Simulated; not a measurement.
Values are calculated unless marked as measured or tabulated.
Problem. Ionisation of Am, [Rn] 5f7 7s2, to Am+, [Rn] 5f7 7s1, under several functionals. Scalar-relativistic Kohn-Sham, spin-unpolarised, spherical densities, finite nucleus; a radial shooting solver on a logarithmic mesh with Libxc functionals. Known Delta-SCF values: SOGGA 6.289 eV. What does AM05 give, and what is its highest occupied eigenvalue?

Solution. 6.345 eV by Delta-SCF; the 5f eigenvalue is -2.564 eV. NIST: 5.974 eV (measured).

Beside tabulated values, note that spin-unpolarised runs miss the spin-polarisation part of the exchange energy of open shells, and scalar-relativistic runs lack spin-orbit coupling.

Timing: 20 timed runs behind this took 0.17 to 0.25 s of wall time each (median 0.18 s), on one thread of Arm Neoverse V2. The hosts were shared, so the times are rough.
